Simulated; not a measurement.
Values are calculated unless marked as measured or tabulated.
Pr II, configuration [Xe] 4f3 6p1 (not the ground configuration). Level of theory: non-relativistic Kohn-Sham, PBE, spin-polarised, spherical densities, point nucleus; open shells are filled with parallel spins first (spin-orbit coupling, left out, can overturn this in heavy ions); relativity is left out, which matters for an element this heavy (a radial shooting solver on a logarithmic mesh with Libxc functionals).

Radial electron density D(r) = 4 pi r^2 rho(r):

r (bohr),D(r) (e/bohr),spin D(r)
0.003481,14.71,0.00000448
0.004052,18.64,0.00000653
0.004755,23.63,0.00000994
0.005535,29.22,0.0000151
0.006496,35.96,0.0000240
0.007623,43.40,0.0000387
0.008874,50.83,0.0000616
0.01041,58.56,0.000101
0.01212,65.20,0.000161
0.01423,70.73,0.000262
0.01656,73.95,0.000409
0.01944,74.80,0.000640
0.02263,73.33,0.000951
0.02655,70.29,0.00139
0.03091,67.55,0.00189
0.03628,66.90,0.00245
0.04223,70.04,0.00286
0.04956,77.65,0.00290
0.05816,87.87,0.00221
0.06771,96.46,0.000658
0.07945,100.1,-0.00170
0.0925,96.48,-0.00347
0.1085,87.22,-0.00177
0.1264,78.71,0.00854
0.1483,76.04,0.0378
0.1726,80.48,0.0957
0.2026,86.40,0.207
0.2358,84.59,0.382
0.2768,70.73,0.664
0.3248,50.55,1.06
0.3781,36.23,1.53
0.4437,32.67,2.07
0.5166,36.56,2.52
0.6062,38.89,2.80
0.7057,34.39,2.83
0.8281,24.82,2.64
0.9641,16.33,2.31
1.131,11.13,1.89
1.317,9.102,1.45
1.546,7.815,0.979
1.799,6.147,0.586
2.112,3.990,0.293
2.478,2.119,0.152
2.885,1.006,0.135
3.385,0.4748,0.183
3.941,0.3236,0.242
4.625,0.2902,0.274
5.384,0.2407,0.238
6.318,0.1542,0.154
7.355,0.07869,0.0787
8.632,0.02929,0.0293
10.05,0.008336,0.00834
11.79,0.001487,0.00149
13.73,0.0001888,0.000189

D(r) has 4 maxima, at r = 0.0188, 0.0795, 0.214, 0.592 bohr, and minima at 0.0346, 0.144, 0.430 bohr, inside which lie 1.98, 11.36, 29.10 electrons.

Cost: the calculation behind this needed 0.16 s of wall time on one thread (processor not recorded).
